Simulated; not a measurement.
The numbers below are computed, except where a source is named.
All-electron atom: Ds XV in [Hg] 5f14 6p2 (not the ground configuration).

Level of theory: scalar-relativistic Kohn-Sham, r2SCAN, spin-polarised, spherical densities, finite nucleus; open shells are filled with parallel spins first (spin-orbit coupling, left out, can overturn this in heavy ions); meta-GGA in the generalised Kohn-Sham scheme; Fermi nuclear charge, rms radius 6.05 fm (estimated from 0.836 A^(1/3) + 0.57 fm) (a radial shooting solver on a logarithmic mesh with Libxc functionals).

Energy parts (eV):
part                       energy
total                 -1214236.24
kinetic                1582629.59
electron-nucleus      -3190714.19
Hartree                 411527.38
exchange-correlation    -17679.02

Orbitals (lengths in bohr, moments of r in powers of bohr; r(90%) holds 90 % of the orbital's charge):
| orbital | occ. | eigenvalue (eV) | r(90%) |
|---|---|---|---|
| 1s up | 1 | -183351.7 | 0.0193 |
| 1s down | 1 | -183351.3 | 0.0193 |
| 2s up | 1 | -37227.81 | 0.0674 |
| 2s down | 1 | -37227.72 | 0.0674 |
| 2p up | 3 | -28392.65 | 0.0700 |
| 2p down | 3 | -28392.47 | 0.0700 |
| 3s up | 1 | -10118.80 | 0.164 |
| 3s down | 1 | -10118.69 | 0.164 |
| 3p up | 3 | -7749.704 | 0.180 |
| 3p down | 3 | -7749.601 | 0.180 |
| 3d up | 5 | -6250.265 | 0.171 |
| 3d down | 5 | -6250.142 | 0.171 |
| 4s up | 1 | -3037.483 | 0.338 |
| 4s down | 1 | -3037.242 | 0.338 |
| 4p up | 3 | -2268.683 | 0.381 |
| 4p down | 3 | -2268.465 | 0.380 |
| 4d up | 5 | -1695.150 | 0.402 |
| 4d down | 5 | -1694.904 | 0.402 |
| 4f up | 7 | -1155.309 | 0.395 |
| 4f down | 7 | -1155.071 | 0.395 |
| 5s up | 1 | -947.1191 | 0.662 |
| 5s down | 1 | -946.4353 | 0.662 |
| 5p up | 3 | -694.1653 | 0.765 |
| 5p down | 3 | -693.6546 | 0.765 |
| 5d up | 5 | -486.2299 | 0.877 |
| 5d down | 5 | -485.6187 | 0.874 |
| 6s up | 1 | -350.3657 | 1.30 |
| 6s down | 1 | -346.7437 | 1.29 |
| 5f up | 7 | -292.8595 | 1.07 |
| 5f down | 7 | -291.6758 | 1.06 |
| 6p up | 2 | -274.0852 | 1.52 |
| 6p down | 0 | -269.6338 | 1.53 |

The highest occupied level is 6p up at -274.09 eV. Summed over all electrons, <r^2> = 22.36 bohr^2, which gives a Langevin (diamagnetic) susceptibility term of -17.7 x 10^-6 cm^3/mol. The density falls to 0.001 e/bohr^3 at r = 2.15 bohr. The electron density at the nucleus is 3.361e+07 e/bohr^3 (large components only). The spin density at the nucleus is -252.5 e/bohr^3 (1s -35.1, 2s 21.2, 3s 27.3, 4s 17.2, 5s 29.2, 6s -312.2).

Time and hardware: the calculation behind this took 0.42 s on one thread (processor not recorded).
